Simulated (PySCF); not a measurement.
A PySCF script (with the pyscf-properties extension) for the NMR shieldings of SMILES COC[Si@H]1CS[SiH2]1, C$_{3}$H$_{10}$OSSi$_{2}$, on a GFN2-xTB geometry:

```python
import basis_set_exchange as bse
import numpy as np
from pyscf import gto, dft
from pyscf.prop import nmr

atoms = """
C    -3.032641    0.703233   -0.001020
O    -1.690809    0.559848    0.388421
C    -0.975201   -0.374223   -0.394760
Si    0.753250   -0.395392    0.408963
C     2.030031   -1.489971   -0.538591
S     3.439420   -0.328045   -0.808328
Si    2.261362    1.317676   -0.023362
H    -3.570094   -0.250546    0.074112
H    -3.482320    1.427825    0.674923
H    -3.108388    1.068219   -1.033165
H    -1.465555   -1.356767   -0.356082
H    -0.964320   -0.061531   -1.448058
H     0.594091   -0.881927    1.787456
H     1.713130   -1.850142   -1.515242
H     2.412238   -2.339344    0.020402
H     3.021505    1.957597    1.046742
H     2.057303    2.305519   -1.083981
"""
names = dict.fromkeys(["C", "O", "Si", "S", "H"], "pcSseg-1")
basis = {el: gto.basis.parse(bse.get_basis(n, elements=[el], fmt="nwchem")) for el, n in names.items()}
mol = gto.M(atom=atoms, basis=basis, charge=0, verbose=0)
mf = dft.RKS(mol, xc="PBE0")
mf.grids.level = 2
mf.grids.alignment = dft.numint.BLKSIZE   # the property module wants whole blocks of grid points
mf.conv_tol = 1e-9
mf.kernel()

calc = nmr.RKS(mf)   # GIAO
C = mf.mo_coeff
Co = C[:, mf.mo_occ > 0]
resp = mf.gen_response(singlet=True, hermi=2)
def vind(x):   # induced exchange potential for any number of trial vectors
    d = np.einsum("pi,xij,qj->xpq", C, 2 * x.reshape(-1, C.shape[1], Co.shape[1]), Co, optimize=True)
    return np.einsum("xpq,pi,qj->xij", resp(d - d.transpose(0, 2, 1)), C, Co, optimize=True).ravel()
mo1, _ = nmr.rhf.solve_mo1(calc, with_cphf=vind)
sigma = calc.kernel(mo1)
for i, s in enumerate(sigma):   # ppm
    print("%2d %-2s %9.2f" % (i, mol.atom_pure_symbol(i), np.trace(s) / 3))
```

Task: What does it print?

Result: 
```
 0 C     121.44
 1 O     334.85
 2 C     120.90
 3 Si    360.47
 4 C     170.11
 5 S     666.65
 6 Si    375.10
 7 H      28.46
 8 H      27.85
 9 H      28.44
10 H      28.43
11 H      28.10
12 H      26.40
13 H      29.31
14 H      29.31
15 H      26.38
16 H      26.29
```

These numbers come from an equivalent density-fitted implementation of the same equations, which agrees with the script to about 0.01 ppm for H and up to a few tenths of a ppm for heavy atoms, so last digits may differ.

Task: Turn these shieldings into chemical shifts. References, each an isolated molecule treated in the same way: TMS for ¹³C (σref 186.93) and ²⁹Si (σref 349.16) and ¹H (σref 31.72); ¹⁷O (σref 336.08) against H2O; ³³S (σref 503.73) against CS2.

Result: Averaging equivalent atoms: C 2: 66.0; C 0: 65.5; C 4: 16.8; O 1: 1.2; Si 3: -11.3; Si 6: -25.9; S 5: -163; H 16: 5.43; H 15: 5.33; H 12: 5.32; H 11: 3.62; H 7/8/9: 3.47; H 10: 3.29; H 13: 2.41; H 14: 2.41 ppm. Experimental scales use liquid or dissolved standards, which lie at an offset from isolated H2O (liquid H2O: subtract about 36 ppm).

Size and cost of the density-fitted run: 190 basis functions, 50 s wall time on 1 thread of an Arm Neoverse V1, shared host; peak memory 0.84 GiB.
